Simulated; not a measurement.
Start from `B/C(C)=C/C` and change one atom or group to get `C/C=C(\C)Br`.

PBE0-D4/def2-TZVP geometries, multiplicity 1.

Scalar relativity is left out up to krypton.

| property | `B/C(C)=C/C` |
| --- | --- |
| HOMO energy (PBE/def2-TZVPP) / eV | -6.51 |
| HOMO–LUMO gap (ωB97M-V/def2-TZVPP) / eV | 9.94 |
| LUMO energy (PBE0/def2-TZVPP) / eV | -1.72 |
| LUMO energy (ωB97M-V/def2-TZVPP) / eV | 0.26 |
| LUMO energy (B3LYP/def2-TZVPP) / eV | -1.92 |
| size of the dipole moment (PBE/def2-TZVPP) / D | 2.21 |

(1) What does the change do to each property? (Best estimate.)

## Answers

(1) Computed: 
| property | `C/C=C(\C)Br` | shift |
| --- | --- | --- |
| HOMO energy (PBE/def2-TZVPP) / eV | -5.73 | 0.78 |
| HOMO–LUMO gap (ωB97M-V/def2-TZVPP) / eV | 11.34 | 1.40 |
| LUMO energy (PBE0/def2-TZVPP) / eV | 0.23 | 1.95 |
| LUMO energy (ωB97M-V/def2-TZVPP) / eV | 2.33 | 2.07 |
| LUMO energy (B3LYP/def2-TZVPP) / eV | 0.00 | 1.92 |
| size of the dipole moment (PBE/def2-TZVPP) / D | 2.08 | -0.13 |

With PBE0 the HOMO rises by 0.66 eV and the LUMO rises by 1.95 eV, so the gap widens by about 1.29 eV. PBE moves the HOMO by 0.78 eV and ωB97M-V by 0.67 eV. Dipoles are sizes alone; their direction can turn.

B3LYP here is the variant with VWN-RPA as its local correlation; programs differ in this.

Spin–orbit coupling is left out; it splits and shifts lone-pair levels of the heavy atoms by tenths of an eV.

Positive LUMOs are unbound, so they and the gaps depend on the basis.

Wall-clock times of runs on species here (12 to 14 atoms): PBE0-D4/def2-TZVPP single point (2 runs), 3.3 to 4.1 s each; wB97M-V/def2-TZVPP single point (2 runs), 14 to 16 s each; PBE0-D4/def2-TZVP relaxation (2 runs), 21 to 26 s each. They ran on 4 threads of Arm Neoverse V1. The hosts were shared, and the program was a development build.
